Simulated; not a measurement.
In(NHMe2)H3 (C₂H₁₀InN). The state is a triplet with charge 0. Geometry PBE-D4/def2-SVP, that of the neutral singlet; atoms count from 1.

Cartesian coordinates in Å:
```
In 0.307 -0.665 -1.954
N -0.074 -0.293 0.403
C -1.337 0.424 0.626
C 1.083 0.365 1.024
H -0.159 -1.247 0.779
H -2.172 -0.142 0.171
H -1.286 1.414 0.130
H -1.549 0.584 1.708
H 0.946 0.524 2.118
H 1.992 -0.243 0.855
H 1.240 1.352 0.544
H -1.215 -1.484 -2.270
H 1.767 -1.623 -1.763
H 0.457 1.034 -2.371
```

In the def2 sets In takes a core potential; there is no spin–orbit coupling. At PBE0-D4/def2-TZVP a singlet of charge 0 lies 5.60 eV below the triplet at the same geometry.

Question: Estimate the Mulliken populations from the PBE0/def2-TZVP orbitals of the program.

Answer: 
| atom | charge (e) | spin (α − β) |
| --- | --- | --- |
| In1 | -0.29 | 1.14 |
| N2 | -0.22 | -0.08 |
| C3 | -0.25 | -0.04 |
| C4 | -0.28 | -0.03 |
| H5 | 0.20 | 0.05 |
| H6 | 0.11 | 0.04 |
| H7 | 0.14 | 0.02 |
| H8 | 0.13 | 0.00 |
| H9 | 0.13 | 0.01 |
| H10 | 0.15 | 0.02 |
| H11 | 0.14 | 0.02 |
| H12 | 0.15 | 0.60 |
| H13 | -0.06 | 0.11 |
| H14 | -0.05 | 0.15 |
Mulliken values and Mayer orders depend strongly on the basis.

Question: Where does the spin sit?

Answer: Summed by element: In 1.14, N -0.08, C -0.07, H 1.01, of 2 unpaired in all. Largest on single atoms: In1 1.14, H12 0.60, H14 0.15.

Question: And the Mayer bond orders between bonded heavy atoms (over 0.3)?

Answer: N2–C3 0.98 (1.47 Å); N2–C4 0.97 (1.47 Å).
